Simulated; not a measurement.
## Worked example: MgHF + CHFI → MgH + CHF2I

Species: MgHF `[F][MgH]`, singlet; CHFI `F[CH]I`, doublet; MgH, doublet; CHF2I `FC(F)I`, singlet. A radical takes F: the energy is the difference in strength between the Mg–F bond broken and the C–F bond made.

Shapes, held fixed at every level: PBE0-D4/def2-TZVP. Programs: an electronic-structure code. The zero-point and thermal change to 298 K, harmonic and unscaled (PBE0-D4/def2-TZVP), is +5.4 kJ/mol.

At CCSD(T)/def2-TZVPP; 1 Eh = 2625.50 kJ/mol:

```
species  energy (Eh)
   MgHF  -300.204814
   CHFI  -435.434297
    MgH  -200.357447
  CHF2I  -535.243658
```

Problem. Work out ΔH(298 K) of the reaction at this level.

Solution. 
1. Products less reactants: (-200.357447) + (-535.243658) − [(-300.204814) + (-435.434297)] = 0.038006 Eh = +99.8 kJ/mol.
2. With the thermal change: +99.8 + (+5.4) = +105.2 kJ/mol.

Other levels give +93.2 (PBE-D4/def2-TZVPP) to +113.1 kJ/mol (HF/def2-SVP). No measured value is set beside it here. Open shells run unrestricted. For atoms past krypton def2 sets carry core potentials with scalar relativity. Outer-core shells of I, Mg are correlated, in sets that cover them unevenly.

Time and hardware: 24 timed runs behind this (inputs of 2 to 5 atoms) needed 0.3 to 48 s of wall time each (median 2 s), on 2 threads of AMD EPYC 7R13 (where recorded), plus one NVIDIA H100 GPU for one of the runs. Some hosts and some GPUs were shared with other jobs. The program was a development build.
